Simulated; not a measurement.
Reactions of C₂H₇B₂ClO (`CCB(O)BCl`).

Program: an electronic-structure code. Geometries: PBE0-D4/def2-TZVP. ΔE: electronic, gas phase. CCSD(T)/CBS is the MP2 limit (def2-TZVPP, def2-QZVPP) plus CCSD(T) − MP2 in def2-TZVPP, frozen cores. This one scheme is used for every species, atoms too. No spin–orbit coupling; open shells (•) take unrestricted orbitals. Spin–orbit coupling would lower the free atoms: a little for B, C, Cl, O. Bonds to Br, Se are less sure, by a few kJ/mol each and by 10 to 20 or more in all where they break to atoms, as the def2 sets lack core-valence functions. Scalar relativity is left out up to krypton. One conformer a species, not always the lowest.

(1) Order these by ΔE at CCSD(T)/CBS, lowest first. (An estimate is asked.)
A. `CCB(O)BCl` → 2 B• + 2 C• + Cl• + 7 H• + O•
B. `CCB(O)BCl` + NH₃ → `CCB(N)O` + `BCl`
C. `CCB(O)BCl` + `OCS` → `SCOBCl` + `CCBO`
D. `CCB(O)BCl` + `FCO[SiH3]` → `FCO[SiH2]BCl` + `CCBO`
E. `CCB(O)BCl` + `C=C=C(C)S` → `C=C=C(C)BCl` + `CCB(O)S`
F. `CCB(O)BCl` + HBr → `CCB(O)Br` + `BCl`
G. `CCB(O)BCl` + H₂Se → `ClB[SeH]` + `CCBO`
H. `CCB(O)BCl` + `SC1CO1` → `CCB(O)S` + `ClBC1CO1`

Largest T1 diagnostic: 0.014, for B•.

Results:

(1) E (-43.8 kcal/mol), C (-40.8 kcal/mol), H (-37.1 kcal/mol), B (-30.1 kcal/mol), F (-26.4 kcal/mol), G (-24.3 kcal/mol), D (-0.6 kcal/mol), A (+1211.0 kcal/mol).

Wall-clock times of runs on species here (2 to 13 atoms): PBE0-D4/def2-TZVPP single point (18 runs), 0.46 to 5.5 s each; PBE0-D4/def2-TZVP vibrational analysis (15 runs), 3.1 s to 4 min each. They ran on 2 to 4 threads of various AMD EPYC, Arm Neoverse and Intel Xeon processors (where recorded). Some hosts were shared, and the program was a development build.
